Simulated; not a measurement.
Reactions of C5H8, SMILES `C=CC=CC`.

Program: an electronic-structure code. Geometries: PBE0-D4/def2-TZVP. ΔE: electronic, gas phase. CCSD(T)/CBS is the MP2 limit (def2-TZVPP, def2-QZVPP) plus CCSD(T) − MP2 in def2-TZVPP, frozen cores. This one scheme is used for every species. Double bonds are as drawn, so ΔE can hold a change between cis and trans. Functionals use def2-TZVPP. Triplets are unrestricted, without spin–orbit coupling. One conformer a species, not always the lowest.

```
                                             reaction  B97M-V (kJ/mol)  CCSD(T)/CBS(def2) (kJ/mol)
             `C=C/C=C/C` + H₂S → `C/C=C/S` + ethylene               44                          38
                               `C=C/C=C/C` → `CC#CCC`               59                          49
`C=C/C=C/C` + `[AlH3]` → `C/C=[CH]/[AlH2]` + ethylene               -5                         -20
                            `C=C/C=C/C` → `C=C/C=C\C`                6                           5
                            `C=C/C=C/C` → `C=C=C(C)C`               50                          53
                            `C=C/C=C/C` → `C=CC(=C)C`                1                          -2
           `C=C/C=C/C` → `C=CC=C` + `[CH2]` (triplet)              450                         446
            `C=C/C=C/C` + `CCCO` → `CCCOC` + `C=CC=C`               48                          50
```

Largest T1 diagnostic: 0.011, for `[CH2]` (triplet).

Wall times of runs on species here (3 to 15 atoms): PBE0-D4/def2-TZVPP single point (14 runs), 0.25 to 3.2 s each; B97M-V/def2-TZVPP single point (14 runs), 0.55 to 12 s each; MP2/def2-QZVPP single point (10 runs), 20 to 36 s each; PBE0-D4/def2-TZVP vibrational analysis (14 runs), 1.9 s to 3.6 min each. They ran on 2 to 4 threads of various AMD EPYC, Arm Neoverse and Intel Xeon processors (where recorded). Some hosts were shared, and the program was a development build.
